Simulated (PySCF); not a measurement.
Here is a job for PySCF.
```python
from pyscf import gto, scf, dft, solvent

mol = gto.Mole()
mol.atom = '''
    Si   -0.25545520    0.38837916    0.50410811
    H    -0.60209363    1.47144592   -0.46443587
    N     0.41416313   -0.68604256   -0.64975825
    H     0.49147272   -0.52045741   -1.64375077
    H     0.78785188   -1.58599880   -0.40101920
'''
mol.basis = '6-31+g*'
mol.verbose = 4
mol.build()

mf = dft.RKS(mol)
mf.xc = 'pbe0'
mf = mf.PCM()
mf.with_solvent.method = 'IEF-PCM'
mf.with_solvent.eps = 4.7113
mf.kernel()
```

Task: Estimate the HOMO energy that PBE0/6-31+G*, IEF-PCM(chloroform) (PySCF) returns for this input.

Result: -6.37 eV

Task: Give the nuclear repulsion energy at the level PBE0/6-31+G*, IEF-PCM(chloroform).

Result: 50.9138 Eh

Task: Predict the Mulliken (on the basis functions themselves) charges in atom order from PBE0/6-31+G*, IEF-PCM(chloroform).

Result: Si1 0.25, H2 -0.13, N3 -0.98, H4 0.43, H5 0.43

Task: Give the dipole moment at the level PBE0/6-31+G*, IEF-PCM(chloroform).

Result: 2.67 D
